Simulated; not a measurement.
The numbers below are computed, except where a source is named.
Orbital eigenvalues (eV) of the actinium ion Ac23+, [Kr] 4d10 4f14 5s2 5p4, at several levels of relativity; Dirac values are averaged over j with weights 2j + 1. Spin-unpolarised spherical Kohn-Sham, LDA (Slater exchange, Perdew-Wang correlation), point nucleus unless stated (finite: rms radius 5.6697 fm), a radial shooting solver on a logarithmic mesh with Libxc functionals. A level marked "c x" has the speed of light scaled by that factor and shares open shells by 2j + 1; other Dirac levels either fill j = l - 1/2 first or share by 2j + 1.

[
 {"shell": "2p", "non-rel.": "-16135", "scalar-rel., finite nucleus": "-17155", "Dirac, 2j+1 shares": "-17370", "Dirac, c x 1.5": "-16614", "change of magnitude, last against first (%)": "+2.96"},
 {"shell": "3s", "non-rel.": "-4543.9", "scalar-rel., finite nucleus": "-5468.5", "Dirac, 2j+1 shares": "-5456.8", "Dirac, c x 1.5": "-4888.8", "change of magnitude, last against first (%)": "+7.59"},
 {"shell": "3p", "non-rel.": "-4281.7", "scalar-rel., finite nucleus": "-4586.9", "Dirac, 2j+1 shares": "-4634.0", "Dirac, c x 1.5": "-4421.0", "change of magnitude, last against first (%)": "+3.25"},
 {"shell": "3d", "non-rel.": "-3791.3", "scalar-rel., finite nucleus": "-3780.7", "Dirac, 2j+1 shares": "-3770.0", "Dirac, c x 1.5": "-3784.7", "change of magnitude, last against first (%)": "-0.17"},
 {"shell": "4s", "non-rel.": "-1503.6", "scalar-rel., finite nucleus": "-1754.0", "Dirac, 2j+1 shares": "-1751.0", "Dirac, c x 1.5": "-1596.7", "change of magnitude, last against first (%)": "+6.19"},
 {"shell": "4p", "non-rel.": "-1383.9", "scalar-rel., finite nucleus": "-1463.6", "Dirac, 2j+1 shares": "-1476.2", "Dirac, c x 1.5": "-1420.3", "change of magnitude, last against first (%)": "+2.63"},
 {"shell": "4d", "non-rel.": "-1161.2", "scalar-rel., finite nucleus": "-1157.7", "Dirac, 2j+1 shares": "-1155.5", "Dirac, c x 1.5": "-1159.4", "change of magnitude, last against first (%)": "-0.15"},
 {"shell": "4f", "non-rel.": "-853.99", "scalar-rel., finite nucleus": "-828.96", "Dirac, 2j+1 shares": "-827.54", "Dirac, c x 1.5": "-842.77", "change of magnitude, last against first (%)": "-1.31"},
 {"shell": "5s", "non-rel.": "-680.27", "scalar-rel., finite nucleus": "-753.27", "Dirac, 2j+1 shares": "-752.38", "Dirac, c x 1.5": "-707.90", "change of magnitude, last against first (%)": "+4.06"},
 {"shell": "5p", "non-rel.": "-630.66", "scalar-rel., finite nucleus": "-653.49", "Dirac, 2j+1 shares": "-656.78", "Dirac, c x 1.5": "-641.15", "change of magnitude, last against first (%)": "+1.66"},
 {"shell": "5d (empty)", "non-rel.": "-541.59", "scalar-rel., finite nucleus": "-540.53", "Dirac, 2j+1 shares": "-539.89", "Dirac, c x 1.5": "-541.06", "change of magnitude, last against first (%)": "-0.10"},
 {"shell": "6s (empty)", "non-rel.": "-390.51", "scalar-rel., finite nucleus": "-421.49", "Dirac, 2j+1 shares": "-421.16", "Dirac, c x 1.5": "-402.41", "change of magnitude, last against first (%)": "+3.05"}
]

Timing: 4 timed runs behind this needed 0.09 to 0.19 s of wall time each, on one thread (processor not recorded).
